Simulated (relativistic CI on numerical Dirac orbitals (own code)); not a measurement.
## Cm5+ (5f5) in a crystal field

Calculated by Dirac-Coulomb-Breit CI, separate exchange-only KLI orbitals for each configuration, model QED (radiative potential, 1s self-energy scaled to tabulated hydrogen-like ionisation energies), one configuration in a parametric crystal field, unscaled Slater integrals (own radial code). With so little scaling, terms lie 10 to 35 % too far apart, which can change the order of excited levels.

Field parameters in Wybourne normalisation. The field is a parameter set, without covalency.

S and J are read from ⟨S²⟩ = S(S + 1) and ⟨J²⟩ = J(J + 1) of each level; they are not fictitious spins.

D4h, B20 = -40, B40 = 2130, B44 = -4640, B60 = -2590, B64 = -3430 cm⁻¹, the lowest 16 levels:

| E (cm⁻¹) | Degeneracy | Irrep | S | J |
| --- | --- | --- | --- | --- |
| 0.0 | 2 | Γ7 | 2.27 | 2.53 |
| 49.9 | 2 | Γ7 | 2.22 | 2.54 |
| 69.9 | 2 | Γ6 | 2.24 | 2.55 |
| 4150 | 2 | Γ7 | 2.36 | 3.51 |
| 4387 | 2 | Γ6 | 2.36 | 3.50 |
| 4720 | 2 | Γ6 | 2.35 | 3.53 |
| 5196 | 2 | Γ7 | 2.36 | 3.48 |
| 8334 | 2 | Γ7 | 2.40 | 4.49 |
| 8494 | 2 | Γ6 | 2.40 | 4.40 |
| 8802 | 2 | Γ6 | 2.39 | 4.46 |
| 8873 | 2 | Γ6 | 2.38 | 4.19 |
| 8996 | 2 | Γ7 | 2.39 | 4.34 |
| 10184 | 2 | Γ7 | 2.17 | 2.59 |
| 10438 | 2 | Γ6 | 2.15 | 2.94 |
| 10847 | 2 | Γ7 | 2.19 | 3.06 |
| 10863 | 2 | Γ6 | 2.31 | 2.54 |

Principal g values of the ground doublet: 0.35, 0.35, 0.46.

D3d, B20 = 6630, B40 = -7880, B43 = 5040, B60 = -1650, B63 = -1060, B66 = 580 cm⁻¹, the lowest 16 levels:

| E (cm⁻¹) | Degeneracy | Irrep | S | J |
| --- | --- | --- | --- | --- |
| 0.0 | 2 | Γ4 | 2.26 | 2.54 |
| 703 | 2 | Γ5+Γ6 | 2.22 | 2.57 |
| 2616 | 2 | Γ4 | 2.27 | 2.62 |
| 4996 | 2 | Γ5+Γ6 | 2.34 | 3.52 |
| 5074 | 2 | Γ4 | 2.36 | 3.43 |
| 5368 | 2 | Γ4 | 2.34 | 3.52 |
| 7268 | 2 | Γ4 | 2.37 | 3.58 |
| 8921 | 2 | Γ4 | 2.36 | 4.00 |
| 9228 | 2 | Γ4 | 2.39 | 4.52 |
| 9249 | 2 | Γ5+Γ6 | 2.39 | 4.46 |
| 9776 | 2 | Γ4 | 2.37 | 4.34 |
| 11279 | 2 | Γ4 | 2.23 | 3.64 |
| 11353 | 2 | Γ5+Γ6 | 2.23 | 3.52 |
| 11572 | 2 | Γ5+Γ6 | 2.31 | 3.99 |
| 11890 | 2 | Γ5+Γ6 | 2.31 | 3.79 |
| 11970 | 2 | Γ4 | 2.20 | 3.73 |

Principal g values of the ground doublet: 0.76, 0.76, 0.91.

The next free-ion level lies 4517 cm⁻¹ above the lowest; the field splits the ground level into components whose J stays near 5/2 as long as their spread is small against that gap.

Levels of this model without a field, named by their leading LS term: ⁶H°5/2 0, ⁶H°7/2 4517, ⁶H°9/2 8711, ⁶F°3/2 10588, ⁶F°5/2 10623, ⁶F°1/2 10983, ⁶H°11/2 12389, ⁶F°7/2 14637 cm⁻¹.
